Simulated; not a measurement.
Reactions of C$_{2}$H$_{6}$AlB, SMILES `[AlH2][B]1CC1`.

Calculated with an electronic-structure code (gas phase, PBE0-D4/def2-TZVP geometries, no zero-point term in ΔE). CCSD(T)/CBS adds triple-zeta CCSD(T) − MP2 to the extrapolated MP2 energy (def2 sets, frozen cores). DFT in def2-TZVPP. B3LYP here is the variant with VWN-RPA as its local correlation; programs differ in this. For As, Br, Ge outer-core shells are correlated without core-valence functions, which leaves a few kJ/mol of doubt a bond. Scalar relativity is left out up to krypton. Each species was taken in one conformer, which may not be the lowest.

```json
{"reaction": "`[AlH2][B]1CC1` + `Cl[SiH2][GeH3]` → `ClB1CC1` + `[AlH2][SiH2][GeH3]`", "B3LYP-D4 (eV)": "-0.08", "CCSD(T)/CBS(def2) (eV)": "-0.05"}
{"reaction": "`[AlH2][B]1CC1` + `COB[SiH2][SiH3]` → `[AlH2][O]B[SiH2][SiH3]` + `CB1CC1`", "B3LYP-D4 (eV)": "-2.50", "CCSD(T)/CBS(def2) (eV)": "-2.48"}
{"reaction": "`[AlH2][B]1CC1` + `OC(F)[SiH3]` → `O[CH]([AlH2])[SiH3]` + `FB1CC1`", "B3LYP-D4 (eV)": "-1.67", "CCSD(T)/CBS(def2) (eV)": "-1.69"}
{"reaction": "`[AlH2][B]1CC1` + `CNC(C)=S` → `CC(=S)[NH][AlH2]` + `CB1CC1`", "B3LYP-D4 (eV)": "-1.75", "CCSD(T)/CBS(def2) (eV)": "-1.76"}
{"reaction": "`[AlH2][B]1CC1` + `[SiH3]CC[AsH2]` → `[AsH2]CB1CC1` + `[AlH2][CH2][SiH3]`", "B3LYP-D4 (eV)": "-0.95", "CCSD(T)/CBS(def2) (eV)": "-0.95"}
{"reaction": "`[AlH2][B]1CC1` + `CC[SiH](F)Br` → `CC[SiH](F)[AlH2]` + `BrB1CC1`", "B3LYP-D4 (eV)": "0.41", "CCSD(T)/CBS(def2) (eV)": "0.45"}
```

Largest T1 diagnostic: 0.017, for `CC(=S)[NH][AlH2]`.

Wall-clock times of runs on species here (8 to 14 atoms): PBE0-D4/def2-TZVPP single point (18 runs), 1.7 to 6.5 s each on 2 to 4 threads, plus one NVIDIA H100 GPU for one of the runs; PBE0-D4/def2-TZVP vibrational analysis (11 runs), 61 s to 4.3 min each on 2 to 4 threads. They ran on various AMD EPYC, Arm Neoverse and Intel Xeon processors (where recorded). Some hosts and some GPUs were shared with other jobs. The program was a development build.
